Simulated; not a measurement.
Fr41+, configuration [Kr] 4d10. Calculated with a radial shooting solver on a logarithmic mesh with Libxc functionals: Dirac Kohn-Sham, exchange-only PBE, spin-unpolarised, spherical densities, finite nucleus; Fermi nuclear charge, rms radius 5.6951 fm.

Unscreened Slater integrals over Kohn-Sham orbitals (hartree). Large and small components are both included.

\begin{tabular}{lr}
integral & value \\ \hline
F0(4d5/2,4d5/2) & 2.5668 \\
F2(4d5/2,4d5/2) & 1.3059 \\
F4(4d5/2,4d5/2) & 0.88868 \\
F0(4d5/2,4d3/2) & 2.5947 \\
F2(4d5/2,4d3/2) & 1.3168 \\
G2(4d5/2,4d3/2) & 1.3075 \\
G4(4d5/2,4d3/2) & 0.89013 \\
F0(4d5/2,4p3/2) & 2.5509 \\
F2(4d5/2,4p3/2) & 1.3024 \\
G1(4d5/2,4p3/2) & 1.6065 \\
G3(4d5/2,4p3/2) & 1.0319 \\
F0(4d5/2,4p1/2) & 2.6519 \\
G3(4d5/2,4p1/2) & 1.0743 \\
F0(4d3/2,4d3/2) & 2.6240 \\
F2(4d3/2,4d3/2) & 1.3302 \\
F0(4d3/2,4p3/2) & 2.5778 \\
F2(4d3/2,4p3/2) & 1.3105 \\
G1(4d3/2,4p3/2) & 1.5934 \\
G3(4d3/2,4p3/2) & 1.0270 \\
F0(4d3/2,4p1/2) & 2.6835 \\
G1(4d3/2,4p1/2) & 1.7256 \\
F0(4p3/2,4p3/2) & 2.5429 \\
F2(4p3/2,4p3/2) & 1.3194 \\
F0(4p3/2,4p1/2) & 2.6399 \\
G2(4p3/2,4p1/2) & 1.3117 \\
F0(4p1/2,4p1/2) & 2.7555 \\
\end{tabular}

Timing: the run behind this took 0.1 s (wall time) on one thread (processor not recorded).
